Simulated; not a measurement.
Reaction (silylene formation by 1,1-elimination): `C[C@H](F)[Si@H](F)Cl` → `F[Si]Cl` + `CCF`

Isolated molecules relaxed with PBE0-D4/def2-TZVP; ΔE leaves out vibrations. CCSD(T)/CBS is the MP2 limit (def2-TZVPP, def2-QZVPP) plus CCSD(T) − MP2 in def2-TZVPP, frozen cores. This one scheme is used for every species. DFT in def2-TZVPP. B3LYP here is the variant with VWN-RPA as its local correlation; programs differ in this. One conformer a species, not always the lowest.

```csv
level,ΔE (kJ/mol),difference from CCSD(T)/CBS
PBE-D4,117.8,-9.8
r2SCAN-D4,140.4,12.8
PBE0-D4,132.6,5.0
B3LYP-D4,116.0,-11.6
ωB97X-V,136.5,8.9
ωB97M-V,117.8,-9.8
B2PLYP,113.8,-13.8
PBE,107.0,-20.6
r2SCAN,137.3,9.7
PBE0,123.0,-4.6
B3LYP,98.8,-28.8
HF/def2-TZVPP,115.6,-12.0
MP2/def2-TZVPP,136.1,8.5
SCS-MP2/def2-TZVPP,127.3,-0.3
CCSD/def2-TZVPP,121.8,-5.8
CCSD(T)/def2-TZVPP,123.1,-4.5
HF/def2-QZVPP,114.9,-12.7
MP2/def2-QZVPP,138.4,10.8
SCS-MP2/def2-QZVPP,130.1,2.5
HF/CBS(def2),114.7,-12.9
MP2/CBS(def2),140.6,13.0
CCSD/CBS(def2),126.3,-1.3
CCSD(T)/CBS,127.6,0
```

Largest T1 diagnostic among the species: 0.014.

From PBE to PBE0 (25 % exact exchange), in def2-TZVPP and without D4, ΔE moves by +16.1 kJ/mol. The D4 term adds +17.3 kJ/mol with B3LYP and +9.5 kJ/mol with PBE0; it sums over pairs of atoms, weighted by their polarisabilities, and B3LYP, whose exchange is more repulsive, gets the larger term. In def2-TZVPP, CCSD(T) changes the Hartree–Fock value by +7.5 kJ/mol (the triples alone add +1.3 kJ/mol) and MP2 changes it by +20.5 kJ/mol.

CCSD(T)/CBS has its own doubt, a few kJ/mol and more with outer-core shells, so smaller differences from it don't rank the levels.

Wall-clock times of runs on species here (3 to 11 atoms): PBE-D4/def2-TZVPP single point (3 runs), 0.91 to 2.7 s each on 2 to 4 threads; r2SCAN-D4/def2-TZVPP single point (3 runs), 1.7 to 5.5 s each on 2 to 4 threads; wB97M-V/def2-TZVPP single point (3 runs), 3.5 to 13 s each on 2 to 4 threads; PBE0-D4/def2-TZVP vibrational analysis (2 runs), 9.5 to 30 s each on 2 threads. They ran on AMD EPYC 7R13 or Arm Neoverse V2 (where recorded). Some hosts were shared with other jobs. The program was a development build.
